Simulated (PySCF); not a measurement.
## Electron correlation in Np(77+) (neptunium, charge +77)

[Ne] 3s2 3p4, high-spin 3P determinant. All numbers are calculated (PySCF 2.14, scalar relativity by spin-free X2C-1e, in an uncontracted even-tempered set (16 s from 26 bohr⁻², ratio 2.5; 13 p from 34 bohr⁻², ratio 2.5; 4 d from 130 bohr⁻², ratio 2.7; 4 f from 200 bohr⁻², ratio 2.7)). Frozen: 1s2; 14 electrons correlated; the 18 highest virtual orbitals of each spin left out.

```tsv
level	correlation energy (mhartree)
CCSD	-667.43
(T)	-0.36
CCSD(T)	-667.79
```

Diagnostics: T1 = 0.00015, D1 = 0.0007, largest double amplitude 0.010.

Spin-orbit coupling is strong in this species (close to jj coupling), so the high-spin LS determinant is a model state, not a physical level.

Cost of the coupled-cluster step: about 30 core-seconds, for 14 correlated electrons.

Iterations:

```
CC2 = 0
CCSD nocc = (np.int64(8), np.int64(6)), nmo = (84, 84)
frozen orbitals [[0, 85, 86, 87, 88, 89, 90, 91, 92, 93, 94, 95, 96, 97, 98, 99, 100, 101, 102], [0, 85, 86, 87, 88, 89, 90, 91, 92, 93, 94, 95, 96, 97, 98, 99, 100, 101, 102]]
max_cycle = 100
direct = 0
conv_tol = 1e-08
conv_tol_normt = 1e-06
diis_space = 8
diis_start_cycle = 0
Init t2, MP2 energy = -0.658884760977741
Init E_corr(UCCSD) = -0.658884760977742
cycle = 1  E_corr(UCCSD) = -0.666532137287911  dE = -0.00764737631  norm(t1,t2) = 0.00261645
cycle = 2  E_corr(UCCSD) = -0.667344549885887  dE = -0.000812412598  norm(t1,t2) = 0.000280205
cycle = 3  E_corr(UCCSD) = -0.667433039522859  dE = -8.8489637e-05  norm(t1,t2) = 3.24037e-05
cycle = 4  E_corr(UCCSD) = -0.667432579010187  dE = 4.60512672e-07  norm(t1,t2) = 7.93047e-07
cycle = 5  E_corr(UCCSD) = -0.667432578085047  dE = 9.25140298e-10  norm(t1,t2) = 1.34388e-08
UCCSD converged
E(UCCSD) = -21088.73142429404  E_corr = -0.6674325780850466
UCCSD(T) correction = -0.000363114705747506
```

At this charge the one-electron X2C treatment keeps the bare 1/r₁₂, with no two-electron picture change or Breit term. The effect here is smaller than on the frozen 1s shell; and a scalar Hamiltonian misses the large spin-orbit splitting of the p shells.

Spin-orbit coupling is strong in this species, so the high-spin LS determinant is a model state.
